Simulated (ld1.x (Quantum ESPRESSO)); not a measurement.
# Cf: PAW pseudisation with PBE, scalar-relativistic reference atom.

Input for ld1.x (Quantum ESPRESSO) 7.5:

```
&input
   title='Cf', zed=98., rel=1, dft='PBE', iswitch=3,
   config='[Rn] 5f10 6d0 7s2 7p0',
   nld=4, rlderiv=2.60, eminld=-11.0, emaxld=5.0, deld=0.04
 /
 &inputp
   pseudotype=3, lpaw=.true., tm=.true., lloc=-1, rcloc=1.05,
   nlcc=.true., new_core_ps=.true., rcore=1.25,
   which_augfun='BESSEL', rmatch_augfun=0.95,
   file_pseudopw='Cf.UPF', file_wfcaegen='ae.wfc', file_wfcncgen='nc.wfc', file_beta='beta', file_chi='chi', file_wfcusgen='us.wfc'
 /
8
6S  1  0   2.00   0.00  1.65  1.95  0.0
7S  2  0   2.00   0.00  1.65  1.95  0.0
6P  2  1   6.00   0.00  2.20  2.40  0.0
7P  3  1   0.00   0.00  2.20  2.40  0.0
5D  3  2  10.00   0.00  1.00  1.35  0.0
6D  4  2   0.00   0.00  1.00  1.35  0.0
5F  4  3  10.00   0.00  1.10  1.20  0.0
5F  4  3   0.00   1.05  1.10  1.20  0.0
 &test
   configts(1)='5d10 5f10 6s2 6p6 6d0 7s2 7p0'
 /
```

Command:

```bash
ld1.x < Cf.in > Cf.out
```

Output (shortened: banner, matrices, multipoles, cross overlaps and the repeated all-electron block are left out):

```
Program LD1 v.7.5
     --------------------------- All-electron run ----------------------------

     Cf
     scalar relativistic calculation

     atomic number is 98.00
     dft =PBE   lsd =0 sic =0 latt =0  beta=0.20 tr2=1.0E-14
     Exchange-correlation= PBE
                           (   1   4   3   4   0   0   0)
     mesh =1297 r(mesh) = 100.99111 a.u. xmin = -7.00 dx = 0.01250
     1 Ry =  13.60569312 eV, c = 137.03599908

     n l     nl                  e(Ry)          e(Ha)          e(eV)
     1 0     1S 1( 2.00)     -9983.7751     -4991.8875   -135836.1797
     2 0     2S 1( 2.00)     -1913.2494      -956.6247    -26031.0837
     2 1     2P 1( 6.00)     -1548.3192      -774.1596    -21065.9566
     3 0     3S 1( 2.00)      -492.6083      -246.3042     -6702.2776
     3 1     3P 1( 6.00)      -392.9127      -196.4563     -5345.8495
     4 0     4S 1( 2.00)      -129.9930       -64.9965     -1768.6454
     4 1     4P 1( 6.00)       -97.5570       -48.7785     -1327.3308
     3 2     3D 1(10.00)      -315.4545      -157.7273     -4291.9776
     5 0     5S 1( 2.00)       -29.5817       -14.7909      -402.4798
     5 1     5P 1( 6.00)       -19.2710        -9.6355      -262.1952
     4 2     4D 1(10.00)       -68.0646       -34.0323      -926.0661
     6 0     6S 1( 2.00)        -4.1377        -2.0688       -56.2961
     5 2     5D 1(10.00)        -9.2930        -4.6465      -126.4372
     4 3     4F 1(14.00)       -37.8599       -18.9299      -515.1096
     6 1     6P 1( 6.00)        -1.7742        -0.8871       -24.1397
     5 3     5F 1(10.00)        -0.2987        -0.1494        -4.0646
     6 2     6D 1( 0.00)        -0.0558        -0.0279        -0.7596
     7 0     7S 1( 2.00)        -0.2919        -0.1460        -3.9718
     7 1     7P 1( 0.00)        -0.0640        -0.0320        -0.8711

     final scf error:  7.7E-15 reached in  29 iterations

     Etot =  -65891.492463 Ry,  -32945.746231 Ha, -896499.425866 eV

     Ekin =   80038.556483 Ry,   40019.278241 Ha, 1088980.037511 eV
     Encl = -169161.545875 Ry,  -84580.772937 Ha,-2301560.081382 eV
     Eh   =   24292.088846 Ry,   12146.044423 Ha,  330510.706152 eV
     Exc  =   -1060.591917 Ry,    -530.295958 Ha,  -14430.088148 eV

     normalization and overlap integrals

     s(1S/1S) =  1.000000  <r> =   0.0124  <r2> =    0.0002  r(max) =   0.0072
     s(2S/2S) =  1.000000  <r> =   0.0519  <r2> =    0.0032  r(max) =   0.0435
     s(2P/2P) =  1.000000  <r> =   0.0494  <r2> =    0.0030  r(max) =   0.0379
     s(3S/3S) =  1.000000  <r> =   0.1341  <r2> =    0.0206  r(max) =   0.1243
     s(3P/3P) =  1.000000  <r> =   0.1401  <r2> =    0.0228  r(max) =   0.1291
     s(4S/4S) =  1.000000  <r> =   0.2886  <r2> =    0.0939  r(max) =   0.2767
     s(4P/4P) =  1.000000  <r> =   0.3140  <r2> =    0.1119  r(max) =   0.2982
     s(3D/3D) =  1.000000  <r> =   0.1278  <r2> =    0.0191  r(max) =   0.1057
     s(5S/5S) =  1.000000  <r> =   0.5887  <r2> =    0.3873  r(max) =   0.5641
     s(5P/5P) =  1.000000  <r> =   0.6671  <r2> =    0.4993  r(max) =   0.6313
     s(4D/4D) =  1.000000  <r> =   0.3247  <r2> =    0.1211  r(max) =   0.3020
     s(6S/6S) =  1.000000  <r> =   1.3011  <r2> =    1.8937  r(max) =   1.1794
     s(5D/5D) =  1.000000  <r> =   0.7732  <r2> =    0.6788  r(max) =   0.7065
     s(4F/4F) =  1.000000  <r> =   0.3156  <r2> =    0.1159  r(max) =   0.2567
     s(6P/6P) =  1.000000  <r> =   1.6599  <r2> =    3.1175  r(max) =   1.4406
     s(5F/5F) =  1.000000  <r> =   1.2030  <r2> =    1.8385  r(max) =   0.8737
     s(6D/6D) =  1.000000  <r> =   4.0011  <r2> =   20.7498  r(max) =   2.4352
     s(7S/7S) =  1.000000  <r> =   3.9391  <r2> =   17.6986  r(max) =   3.2872
     s(7P/7P) =  1.000000  <r> =   6.4068  <r2> =   47.6895  r(max) =   5.0913

     ------------------------ End of All-electron run ------------------------

     --------------------- Generating PAW atomic setup --------------------

      Generating local potential from pseudized AE potential:
      Matching radius rcloc =   1.0500

      Local pseudo, rcloc= 1.041 Estimated cut-off energy=    23.24 Ry

      Computing core charge for nlcc:

       r > 1.26 : true rho core
      Core charge pseudized with two Bessel functions
      Integrated core pseudo-charge :   4.84
      Wfc-us  6S rcutus= 1.945  Estimated cut-off energy=    14.46 Ry
      Wfc-us  7S rcutus= 1.945  Estimated cut-off energy=    28.28 Ry
      Wfc-us  6P rcutus= 2.375  Estimated cut-off energy=    14.92 Ry
      Wfc-us  7P rcutus= 2.375  Estimated cut-off energy=    26.31 Ry
      Wfc-us  5D rcutus= 1.336  Estimated cut-off energy=    69.96 Ry
      Wfc-us  6D rcutus= 1.336  Estimated cut-off energy=    55.62 Ry
      Wfc-us  5F rcutus= 1.209  Estimated cut-off energy=   106.99 Ry
      Wfc-us  5F rcutus= 1.209  Estimated cut-off energy=   112.52 Ry

     Required augmentation: BESSEL   radius:    0.950000
     Suggested rho cutoff for augmentation: 170.00 Ry

     Estimated PAW energy =-1746.422889 Ryd

     ------------------- End of pseudopotential generation -------------------

     Computing logarithmic derivative in   2.60857
     Computing logarithmic derivative in   2.60857
     Computing the partial wave expansion
     R is outside the sphere for l=    0 j= 0.00
     R is outside the sphere for l=    0 j= 0.00
     R is outside the sphere for l=    1 j= 0.00
     R is outside the sphere for l=    1 j= 0.00
     R is outside the sphere for l=    2 j= 0.00
     R is outside the sphere for l=    2 j= 0.00
     R is outside the sphere for l=    3 j= 0.00
     R is outside the sphere for l=    3 j= 0.00

     ---------------------- Testing the pseudopotential ----------------------

     Cf
     scalar relativistic calculation

     atomic number is 98.00   valence charge is 30.00
     dft = SLA  PW   PBX  PBC   lsd =0 sic =0 latt =0  beta=0.20 tr2=1.0E-14
     mesh =1297 r(mesh) = 100.99111 xmin = -7.00 dx = 0.01250

     n l     nl             e AE (Ry)        e PS (Ry)    De AE-PS (Ry)
     3 2     5D   1(10.00)       -9.29296       -9.29290       -0.00006
     4 3     5F   1(10.00)       -0.29874       -0.29868       -0.00006
     1 0     6S   1( 2.00)       -4.13769       -4.13764       -0.00004
     2 1     6P   1( 6.00)       -1.77423       -1.77421       -0.00003
     4 2     6D   1( 0.00)       -0.05583       -0.05581       -0.00002
     2 0     7S   1( 2.00)       -0.29192       -0.29191       -0.00001
     3 1     7P   1( 0.00)       -0.06403       -0.06403       -0.00000

     eps = 3.8E-15  iter =  9

     Etot =  -65891.492463 Ry,  -32945.746231 Ha, -896499.425866 eV
     Etotps = -1746.422722 Ry,    -873.211361 Ha,  -23761.291618 eV

     Ekin =    1230.747794 Ry,     615.373897 Ha,   16745.176801 eV
     Encl =   -2577.773970 Ry,   -1288.886985 Ha,  -35072.401577 eV
     Ehrt =     661.195491 Ry,     330.597745 Ha,    8996.022943 eV
     Ecxc =   -1060.592037 Ry,    -530.296019 Ha,  -14430.089785 eV
     (Ecc =      -8.715881 Ry,      -4.357941 Ha,    -118.585607 eV)

     ---------------------- End of pseudopotential test ----------------------
```

The ghost test of this file was not conclusive. Its overlap operator is not positive definite in a basis up to 400 Ry (lowest eigenvalue s -0.38, p -0.16), so the file is unfit for use: the generalised eigenproblem breaks down once the basis is large enough, and its test numbers describe a broken file.

Generation and configuration tests took about 4.2 s on one core of a shared server CPU.
